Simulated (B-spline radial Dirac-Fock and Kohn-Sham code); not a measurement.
**X-ray lines that fill the 3d3/2 vacancy in Es⁷⁺**

System: einsteinium as Es⁷⁺ in the configuration [Rn] 5f6.

Model: independent-particle radiative and Coulomb Auger rates from relativistic LDA hole-state orbitals, with Dirac-Fock energies. Program: a radial B-spline solver.

```
 line  multipole  energy (eV)  rate (s⁻¹)  share (%)
M4-N2         E1       2926.1    1.77e+13       3.98
M4-N3         E1       3279.8    1.39e+12      0.313
M4-N6         E1       4055.8    3.96e+14       89.1
M4-O2         E1       4265.6    4.38e+12      0.984
M4-O3         E1       4356.2    3.50e+11     0.0787
M4-P2         E1       4607.9    9.61e+11      0.216
M4-O6         E1       4628.5    2.36e+13       5.30
```

The listed lines hold 99.9 % of the radiative rate. The radiative width is 0.293 eV in the length form and 0.295 eV in the velocity form; the two differ because the transition energies are not eigenvalue differences of the potential that gave the orbitals.

Values without a named source are computed, but for edge energies of neutral atoms, which are taken from tables.
